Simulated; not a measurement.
A set of 12 reactions (redistribution), with CCSD(T)/CBS values in kJ/mol:

```csv
reaction,ΔE
`F[SiH](F)Cl` + `[CH3][V](=[NH])([F])[Cl]` → `C[SiH](F)F` + `[NH]=[V]([F])([Cl])[Cl]`,-38.1
`OBCl` + `B[C](=C)[AlH][F]` → `O[BH][AlH][F]` + `BC(=C)Cl`,194.6
`FB1CC1` + `BC#C[O][AlH2]` → `[AlH2][O]B1CC1` + `BC#CF`,60.5
`B[Si](F)(Cl)O[SiH3]` + `O[SiH2][SiH3]` → `B[SiH](Cl)O[SiH3]` + `O[SiH2][SiH2]F`,37.4
`[SiH3][SiH2][SiH2][SiH3]` + `B[N]([GeH3])C=C` → `BN([SiH3])C=C` + `[SiH3][SiH2][SiH2][GeH3]`,-48.0
`C[SiH](C)[AlH][NH2]` + `[AlH2][O]P` → `C[SiH](C)OP` + `[NH2][AlH][AlH2]`,35.4
`C[Si](O)(F)[SiH3]` + `CC1(F)BO1` → `CC1([SiH3])BO1` + `C[Si](O)(F)F`,-224.7
`[SiH3][SiH2][SiH2][SiH3]` + `[BH2][SnH2][NH2]` → `[BH2][SnH2][SiH3]` + `N[SiH2][SiH2][SiH3]`,-70.2
`[NH2][Al]([F])[SiH3]` + `CBO` → `[NH2][Al]([OH])[F]` + `CB[SiH3]`,45.3
`C[CH2][AlH][OH]` + `FC(I)[SiH2]Cl` → `C[CH2][Al]([OH])[F]` + `Cl[SiH2]CI`,-313.2
`BO[Si](C)(F)S` + `C=C(N)[SiH3]` → `C[Si](F)([SiH3])S` + `BOC(=C)N`,165.7
`OBCl` + `BCCBr` → `OBCBr` + `BCCl`,120.7
```

Isolated molecules relaxed with PBE0-D4/def2-TZVP; ΔE leaves out vibrations. CCSD(T)/CBS is the MP2 limit (def2-TZVPP, def2-QZVPP) plus CCSD(T) − MP2 in def2-TZVPP, frozen cores. This one scheme is used for every species. Functionals use def2-TZVPP. B3LYP here is the variant with VWN-RPA as its local correlation; programs differ in this. Elements past krypton have def2 core potentials. For Br, Ge, I, Sn, V outer-core shells are correlated without core-valence functions, which leaves a few kJ/mol of doubt a bond. Scalar relativity is left out up to krypton. One conformer a species, not always the lowest.

Q: Give the mean, mean absolute and largest difference (level minus CCSD(T)/CBS, kJ/mol) for: PBE-D4, PBE0-D4, ωB97M-V, B2PLYP, PBE, r2SCAN, PBE0, B3LYP, HF/def2-TZVPP, MP2/def2-TZVPP, SCS-MP2/def2-TZVPP, HF/def2-QZVPP, MP2/def2-QZVPP, HF/CBS(def2). (Best estimate.)

A: the program gave:
| level | mean | mean absolute | largest |
| --- | --- | --- | --- |
| PBE-D4 | 2.0 | 14.4 | -36.8 |
| PBE0-D4 | 1.6 | 8.7 | -25.5 |
| ωB97M-V | 1.6 | 3.8 | 11.1 |
| B2PLYP | -1.3 | 4.7 | -25.1 |
| PBE | 1.6 | 14.6 | -37.9 |
| r2SCAN | 1.0 | 6.5 | -16.1 |
| PBE0 | 1.3 | 9.1 | -26.4 |
| B3LYP | -0.2 | 7.4 | 15.7 |
| HF/def2-TZVPP | 0.7 | 5.9 | 14.9 |
| MP2/def2-TZVPP | -2.3 | 8.2 | -35.6 |
| SCS-MP2/def2-TZVPP | -1.8 | 5.1 | -24.7 |
| HF/def2-QZVPP | 0.3 | 6.7 | 15.2 |
| MP2/def2-QZVPP | -3.0 | 9.0 | -33.7 |
| HF/CBS(def2) | 0.3 | 6.8 | 15.4 |

The largest T1 diagnostic in the set is 0.031, for `[NH]=[V]([F])([Cl])[Cl]` (customary mark 0.02).

CCSD(T)/CBS is a level of theory with its own doubt, and the functionals carry their triple-zeta basis error, so these figures describe this set and don't rank the functionals.

Wall-clock times of runs on species here (5 to 15 atoms): PBE-D4/def2-TZVPP single point (46 runs), 0.9 to 9.5 s each on 2 to 8 threads, plus one NVIDIA H100 GPU for 3 of the runs; wB97M-V/def2-TZVPP single point (46 runs), 2.8 to 31 s each on 2 to 8 threads, plus one NVIDIA H100 GPU for 3 of the runs; PBE0-D4/def2-TZVP relaxation (46 runs), 8.5 s to 2.4 min each on 2 to 8 threads, plus one NVIDIA H100 GPU for 3 of the runs; CCSD(T)/def2-QZVPP single point (2 runs), 28 s to 4.8 min each on 2 threads, plus one NVIDIA H100 GPU for one of the runs. They ran on various AMD EPYC, Arm Neoverse and Intel Xeon processors (where recorded). Some hosts and some GPUs were shared with other jobs. The program was a development build.
